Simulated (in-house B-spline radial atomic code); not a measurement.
Orbital energies and mean radii along the 51-electron series, configuration 1s2 2s2 2p6 3s2 3p6 3d10 4s2 4p6 4d10 4f5/2(5). The effective charge is n√(-2ε), a non-relativistic measure. Computed with a B-spline radial code for spherical atoms: Dirac-Hartree-Fock, jj configuration that fills j = l - 1/2 first, finite nuclei.

For ions that NIST doesn't list, the configuration is carried over from the isoelectronic series.

```
  ion    Z  energy of 4f5/2 (Eh)  mean radius of 4f5/2 (bohr)  energy of 4d3/2 (Eh)  mean radius of 4d3/2 (bohr)  effective charge of 4f5/2
Bh56+  107               -124.21                       0.2405                -143.4                      0.25725                     63.045
Hs57+  108                -128.3                       0.2371               -147.91                      0.25371                     64.074
Mt58+  109               -132.45                       0.2338               -152.49                      0.25025                     65.102
Ds59+  110               -136.66                      0.23058               -157.14                      0.24688                      66.13
Rg60+  111               -140.94                      0.22746               -161.87                       0.2436                     67.158
Cn61+  112               -145.29                      0.22441               -166.67                      0.24039                     68.185
Fl63+  114               -154.17                      0.21856               -176.48                      0.23419                     70.238
Mc64+  115                -158.7                      0.21575                -181.5                       0.2312                     71.264
Lv65+  116                -163.3                      0.21301               -186.59                      0.22828                     72.289
Ts66+  117               -167.97                      0.21033               -191.76                      0.22542                     73.314
Og67+  118                -172.7                      0.20772               -196.99                      0.22263                     74.339
```

Problem. How does the screening of 4f5/2 change?

Solution. Z less the effective charge goes from 43.96 at Z = 107 to 43.66 at Z = 118.

Run times: 11 timed runs behind this took 0.42 to 0.68 s of wall time each (median 0.61 s), on one thread (processor not recorded).
